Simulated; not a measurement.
Results of a calculation; reference values are marked as such.
All-electron atom: Rg in [Rn] 5f14 6d10 7s1 (a chosen configuration; the ground configuration is not known). Level of theory: non-relativistic Kohn-Sham, exchange-only PBE, spin-polarised, spherical densities, point nucleus; open shells are filled with parallel spins first (spin-orbit coupling, left out, can overturn this in heavy ions); relativity is left out, which matters for an element this heavy (a radial shooting solver on a logarithmic mesh with Libxc functionals).

Normalised radial functions P(r) = r R(r), r in bohr:

r           6s up    6d up  6d down
0.002288   0.0910   0.0001   0.0001
0.003176   0.1132   0.0003   0.0003
0.004409   0.1342   0.0007   0.0007
0.006071   0.1469   0.0016   0.0016
0.008428   0.1413   0.0040   0.0040
0.0117     0.1025   0.0094   0.0095
0.01611    0.0215   0.0208   0.0211
0.02237   -0.0994   0.0442   0.0447
0.03105   -0.2119   0.0856   0.0866
0.04276   -0.2224   0.1434   0.1451
0.05936   -0.0486   0.1992   0.2015
0.0824     0.2347   0.1927   0.1950
0.1135     0.3086   0.0603   0.0610
0.1575    -0.0577  -0.1731  -0.1752
0.2187    -0.4433  -0.2791  -0.2824
0.3011    -0.1215  -0.0425  -0.0429
0.418      0.5652   0.3469   0.3510
0.5803     0.3512   0.3351   0.3389
0.7991    -0.6384  -0.1792  -0.1816
1.109     -1.1279  -0.7134  -0.7218
1.54      -0.7577  -0.8332  -0.8406
2.121     -0.2718  -0.6242  -0.6228
2.944     -0.0496  -0.3443  -0.3341
4.087     -0.0041  -0.1436  -0.1348
5.628     -0.0001  -0.0442  -0.0399
7.813     0.0000  -0.0085  -0.0071
10.85     0.0000  -0.0009  -0.0007

6s up: eigenvalue -70.481 eV, 5 radial nodes at r = 0.0172, 0.0629, 0.152, 0.318, 0.655 bohr, <r> = 1.19 bohr, 90 % of the charge inside 1.68 bohr. 6d up: eigenvalue -7.721 eV, 3 radial nodes at r = 0.124, 0.312, 0.727 bohr, <r> = 1.80 bohr, 90 % of the charge inside 2.78 bohr. 6d down: eigenvalue -7.527 eV, 3 radial nodes at r = 0.124, 0.312, 0.727 bohr, <r> = 1.78 bohr, 90 % of the charge inside 2.72 bohr.

The calculation behind this took 0.52 s of wall time on one thread (processor not recorded).
